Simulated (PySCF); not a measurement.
# A computed series [M(CO)]2+

Computed with PySCF 2.14.0, PBE0, def2-SVP on the ligands, density fitting, scalar-relativistic core potentials, no spin-orbit coupling, vacuum. Each member is relaxed from one template within its symmetry. Distances are means of the shortest metal–ligand contacts, charges and spins Mulliken's; removal energies are rigid, with the ligand's formal charge and no counterpoise, so too large; for an anion taken off a cation in vacuum most of it is the attraction of opposite charges, and multiply charged cations can part far more cheaply with an electron moved from ligand to metal. lcecp potentials hold a fixed number of 4f electrons in the core, out of states, spins and gaps.

```json
{"metal": "Ce", "basis on the metal": "lcecp-0-SVP with ECP48", "point group": "C∞v", "M–CO (Å)": "2.963", "charge on M (e)": "1.85", "removal of one CO (eV)": "0.94", "strongest infrared band, degenerate modes summed (cm⁻¹)": "2380", "unstable modes (below −25 cm⁻¹)": "0"}
{"metal": "Sm", "basis on the metal": "lcecp-0-SVP with ECP52", "point group": "C∞v", "M–CO (Å)": "2.873", "charge on M (e)": "1.83", "removal of one CO (eV)": "1.03", "strongest infrared band, degenerate modes summed (cm⁻¹)": "2385", "unstable modes (below −25 cm⁻¹)": "0"}
{"metal": "Gd", "basis on the metal": "lcecp-0-SVP with ECP54", "point group": "C∞v", "M–CO (Å)": "2.835", "charge on M (e)": "1.83", "removal of one CO (eV)": "1.07", "strongest infrared band, degenerate modes summed (cm⁻¹)": "2387", "unstable modes (below −25 cm⁻¹)": "0"}
{"metal": "Tm", "basis on the metal": "lcecp-0-SVP with ECP59", "point group": "C∞v", "M–CO (Å)": "2.759", "charge on M (e)": "1.80", "removal of one CO (eV)": "1.16", "strongest infrared band, degenerate modes summed (cm⁻¹)": "2391", "unstable modes (below −25 cm⁻¹)": "0"}
{"metal": "Yb", "basis on the metal": "def2-SVP with ECP28", "point group": "C∞v", "M–CO (Å)": "2.652", "charge on M (e)": "1.82", "removal of one CO (eV)": "1.31", "strongest infrared band, degenerate modes summed (cm⁻¹)": "2396", "unstable modes (below −25 cm⁻¹)": "0"}
{"metal": "No", "basis on the metal": "Stuttgart RSC 1997 with ECP60", "point group": "C∞v", "M–CO (Å)": "2.644", "charge on M (e)": "1.83", "removal of one CO (eV)": "1.39", "strongest infrared band, degenerate modes summed (cm⁻¹)": "2396", "unstable modes (below −25 cm⁻¹)": "0"}
```

**Question.** What does the calculation give for Pb, def2-SVP with ECP60?

**Answer.** point group: C∞v, M–CO (Å): 2.673, charge on M (e): 1.77, removal of one CO (eV): 1.51, strongest infrared band, degenerate modes summed (cm⁻¹): 211, unstable modes (below −25 cm⁻¹): 0.
```xyz
3

Pb    0.0000    0.0000   -0.5623
C     0.0000    0.0000    2.1110
O     0.0000    0.0000    3.2244
```

From Ce to Tm the M–CO distance shrinks by 0.20 Å, the lanthanide contraction, and the energy to remove one CO rises by 0.22 eV.

One start shape was tried for each, so a minimum needn't be the lowest isomer. Oxidation states forced by the potential, rare, strongly oxidising or of another configuration in reality: [Ce(CO)]2+, [Gd(CO)]2+.

Run times: 28 timed runs behind this (inputs of 3 atoms) needed 0.1 to 41 s of wall time each (median 6.4 s), on 2 threads of various Arm Neoverse and Intel Xeon processors. The hosts were shared with other jobs, which can slow a run.
